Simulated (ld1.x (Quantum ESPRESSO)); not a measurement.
## Zr: ultrasoft pseudisation with LDA (PZ), scalar-relativistic reference atom.

ld1.x (Quantum ESPRESSO) 7.5 input, shortened:

```
&input
   title='Zr', zed=40., rel=1, dft='PZ', iswitch=3,
   config='[Kr] 4d2 5s1 5p1'
 /
 &inputp
   pseudotype=3, tm=.true., lloc=-1, rcloc=2.70,
   nlcc=.true., rcore=1.70,
   which_augfun='PSQ', rmatch_augfun=1.15
 /
6
5S  1  0   1.00   0.00  2.40  2.55  0.0
5S  1  0   0.00   0.75  2.40  2.55  0.0
5P  2  1   1.00   0.00  3.55  3.90  0.0
5P  2  1   0.00   0.20  3.55  3.90  0.0
4D  3  2   2.00   0.00  1.35  1.80  0.0
4D  3  2   0.00   1.25  1.35  1.80  0.0
 &test
   configts(1)='4d2 5s1 5p1'
 /
```

**Question.** Is a potential produced?

**Answer.** No. ld1.x (Quantum ESPRESSO) 7.5 stopped with "chargeps: negative rho": the pseudo-density turned negative during the self-consistent test, most likely because a state had been found with a wrong node count and its wave set to zero before. Before that it printed "Warning: n=1, l=0 expected 0 nodes, found 1".

The calculation behind this lasted 0.56 s of wall time on one thread (processor not recorded).
